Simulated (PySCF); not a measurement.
**No⁷⁴⁺: ionisation energy**

No⁷⁴⁺ [Ar] 3d10 (1S) → No⁷⁵⁺ [Ar] 3d9 (2D), as a difference of total energies. Computed with PySCF 2.14 in an even-tempered Gaussian basis (17 s from 25 bohr⁻², ratio 2.5; 13 p from 33 bohr⁻², ratio 2.5; 7 d from 33 bohr⁻², ratio 2.5; 4 f from 130 bohr⁻², ratio 2.7; 3 g from 200 bohr⁻², ratio 2.7), with the spin-free X2C one-electron Hamiltonian (Gaussian nucleus). Correlated levels: outer shells: [Ne] frozen; virtual orbitals above 40 to 60 times the deepest correlated orbital energy dropped. The calculations carry no spin-orbit coupling.

| method | ionisation energy (eV) |
| --- | --- |
| UHF | 9808.7 |
| LDA | 9802.4 |
| PBE0 | 9804.2 |
| r2SCAN | 9805.3 |
| M06-2X | 9809.3 |
| r2SCANh | 9805.9 |
| SCS-MP2 (outer shells) | 9810.1 |

Estimate what MP2 (outer shells) gives.

9810.4 eV, closest to SCS-MP2 (outer shells) among the rows shown.

Estimate what PBE gives.

9801.8 eV, closest to LDA among the rows shown.

A first-order spin-orbit estimate (lowest level to lowest level, LS coupling) adds -122.0 eV.

Breit and QED terms and the two-electron picture change are absent.

For comparison: 9680 ± 90 eV (theoretical estimate listed by NIST; NIST Atomic Spectra Database, ionization energies).
